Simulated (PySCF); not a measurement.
Choosing a molecule for a target property.

Species are written as SMILES; each is one conformer at its optimised geometry, gas phase, non-relativistic unless stated. Electronic properties by PySCF.

The conformers computed, where there is a choice (atom-mapped SMILES and torsion angles):
- `[CH3:1][CH2:2][CH2:3][c:4]1[o:5][cH:6][cH:7][c:8]1[Cl:9]`: C1–C2–C3–C4 -67°, C2–C3–C4–O5 -76°
- `[CH3:1][O:2][C@@:3]1([C:4]#[N:5])[CH2:6][CH2:7][O:8]1`: C1–O2–C3–C4 63°
- `[CH3:1][NH:2][c:3]1[cH:4][cH:5][c:6]([OH:7])[o:8]1`: C1–N2–C3–C4 24°, H–O7–C6–C5 178°
- `[CH:1]#[C:2][c:3]1[n:4][n:5]([CH2:6][CH3:7])[n:8][c:9]1[C:10]#[N:11]`: N4–N5–C6–C7 88°
- `[CH2:1]=[CH:2][CH2:3][Si@@H:4]([Cl:5])/[N:6]=[CH:7]/[CH:8]=[N:9]/[CH3:10]`: C1–C2–C3–Si4 -107°, C2–C3–Si4–Cl5 177°, C3–Si4–N6–C7 113°, N6–C7–C8–N9 180°
- `[CH3:1][CH2:2][C@@H:3]([CH3:4])[C@@H:5]([O:6][CH3:7])[C:8](=[O:9])[Cl:10]`: C1–C2–C3–C4 66°, C2–C3–C5–O6 -57°, C3–C5–O6–C7 -167°, C3–C5–C8–O9 -112°

The conformers of `Fc1cnnn1C1CCCC1` aren't listed.

Question: Wanted: smallest rotational constant between 1 GHz and 1.3 GHz (GFN2-xTB) and dipole moment below 4 D (PBE0/pcSseg-1), at GFN2-xTB geometries. Which candidate meets both?
A. `CNc1ccc(O)o1`
B. `CO[C@@]1(C#N)CCO1`
C. `C#Cc1nn(nc1C#N)CC`
D. `CCCc1occc1Cl`

Answer: A. Computed values:
```
          species  smallest rotational constant  dipole moment
C#Cc1nn(nc1C#N)CC                     0.591 GHz         4.79 D
     CCCc1occc1Cl                     0.830 GHz         1.06 D
     CNc1ccc(O)o1                     1.092 GHz         2.60 D
CO[C@@]1(C#N)CCO1                     1.517 GHz         3.28 D
```

Question: Wanted: HOMO energy between -7 eV and -6 eV (PBE0/pcSseg-1) and HOMO–LUMO gap below 8 eV (PBE0/pcSseg-1), at GFN2-xTB geometries. Which candidate meets both?
A. `FC1=CN=NN1C1CCCC1`
B. `CO[C@@]1(C#N)CCO1`
C. `C=CC[Si@@H](Cl)/N=C/C=N/C`
D. `CCCc1occc1Cl`
E. `CC[C@@H](C)[C@@H](OC)C(=O)Cl`
F. `CNc1ccc(O)o1`

Answer: D. Computed values:
```csv
species,HOMO energy,HOMO–LUMO gap
CO[C@@]1(C#N)CCO1,-8.32 eV,8.40 eV
CC[C@@H](C)[C@@H](OC)C(=O)Cl,-7.90 eV,6.77 eV
FC1=CN=NN1C1CCCC1,-7.54 eV,7.58 eV
C=CC[Si@@H](Cl)/N=C/C=N/C,-7.26 eV,5.14 eV
CCCc1occc1Cl,-6.50 eV,6.59 eV
CNc1ccc(O)o1,-4.94 eV,6.26 eV
```

Cost: 7 timed runs behind this (PBE0/pcSseg-1 NMR shielding; inputs of 15 to 23 atoms) needed 23 s to 3.4 min of wall time each (median 89 s), on one thread of various Arm Neoverse and Intel Xeon processors (where recorded). Some hosts were shared, so the times are rough.
